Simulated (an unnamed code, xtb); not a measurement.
## C5H6N2O2: which of two isomers lies lower

Structure I is `Cc1ncc(OC=O)[nH]1`, a singlet and structure II is `Cn1cnc(C(=O)O)c1`, a singlet. Both are isolated molecules in the gas phase, relaxed with r2SCAN-D4/def2-SVP; the shapes shown needn't be the lowest conformers.

I (Å):

```yaml
atoms:
  - { symbol: C, position_ang: [-2.1208, 0.4149, -3.7333] }
  - { symbol: C, position_ang: [-1.8613, -0.1483, -2.3813] }
  - { symbol: C, position_ang: [-1.9573, -1.3313, -0.5784] }
  - { symbol: C, position_ang: [-0.9322, -0.4289, -0.4070] }
  - { symbol: C, position_ang: [0.8613, 0.6418, 0.7274] }
  - { symbol: N, position_ang: [-2.5212, -1.1393, -1.8126] }
  - { symbol: N, position_ang: [-0.8709, 0.3251, -1.5556] }
  - { symbol: O, position_ang: [-0.1150, -0.2841, 0.6801] }
  - { symbol: O, position_ang: [1.1323, 1.4310, -0.1419] }
  - { symbol: H, position_ang: [-1.2412, 0.3265, -4.3926] }
  - { symbol: H, position_ang: [-2.9511, -0.1438, -4.1830] }
  - { symbol: H, position_ang: [-2.3999, 1.4810, -3.6893] }
  - { symbol: H, position_ang: [-2.3013, -2.0917, 0.1214] }
  - { symbol: H, position_ang: [1.3752, 0.5553, 1.7046] }
  - { symbol: H, position_ang: [-0.1990, 1.0731, -1.7044] }
```

II (Å):

```xyz
15

C    -2.7372    0.7218   -3.2291
C    -2.4807   -0.1731   -0.8816
C    -0.3616   -0.2137   -0.6826
C     0.9853   -0.4043   -0.1261
C    -0.6134    0.2700   -1.9582
N    -1.9753    0.2919   -2.0752
N    -1.5377   -0.4838   -0.0277
O     2.0076   -0.1552   -0.7327
O     0.9772   -0.8854    1.1299
H    -2.4927    0.1074   -4.1089
H    -3.8072    0.6113   -3.0094
H    -2.5321    1.7779   -3.4614
H    -3.5568   -0.2551   -0.7148
H     1.9138   -0.9653    1.3792
H     0.0584    0.5856   -2.7541
```

Problem. Which of the two would you expect CCSD(T)/def2-SVP + ΔMP2/def2-TZVPP electronic energies to favour?

Solution. Structure II; the calculation gives E(II) − E(I) = −53.0 kJ/mol.

Level by level:

| level | geometry | E(II) − E(I) (kJ/mol) | departure from the last row (kJ/mol) | job, with rough time for the two |
| --- | --- | --- | --- | --- |
| GFN2-xTB | GFN2-xTB | −13.8 | +39.2 | optimisation |
| HF/STO-3G | GFN2-xTB | −3.6 | +49.4 | single point, 0.48 s |
| r2SCAN-D4/def2-SVP//GFN2-xTB | GFN2-xTB | −42.6 | +10.4 | single point, 4.7 s |
| r2SCAN-D4/def2-SVP | r2SCAN-D4/def2-SVP | −45.2 | +7.7 | optimisation, 1.7 min |
| HF/def2-SVP | r2SCAN-D4/def2-SVP | −55.1 | −2.1 | part of the CCSD(T) run |
| MP2/def2-SVP | r2SCAN-D4/def2-SVP | −57.6 | −4.6 | part of the CCSD(T) run |
| CCSD(T)/def2-SVP | r2SCAN-D4/def2-SVP | −52.6 | +0.3 | single point |
| CCSD(T)/def2-SVP + ΔMP2/def2-TZVPP | r2SCAN-D4/def2-SVP | −53.0 |  | single point, 2.7 min |

As drawn, II has 1 C–N, 1 O–H in place of 1 C–O, 1 N–H.

The levels shown agree on the order. The largest departure from CCSD(T)/def2-SVP + ΔMP2/def2-TZVPP is that of HF/STO-3G, 49.4 kJ/mol. The last row adds to CCSD(T) the change of the MP2 difference between the two basis sets, here −0.3 kJ/mol.

With thermal terms from frequencies at re-optimised GFN2-xTB minima (ideal gas, soft modes damped towards free rotors, one conformer each, 298.15 K, 1 atm): the zero-point term adds +1.1 kJ/mol; ΔH is −51.5 and ΔG −52.8 kJ/mol.

The correlated steps freeze 9 core orbitals. Codes used: unnamed code, xtb 6.7.1; the last row on 4 threads of Arm Neoverse V1 on a shared host.

Wall times with 15 atoms in the input: unnamed code (10 runs), 0.24 to 83 s each. They ran on 4 threads of Arm Neoverse V1. The machines were shared with other jobs. The unnamed code was a development build.
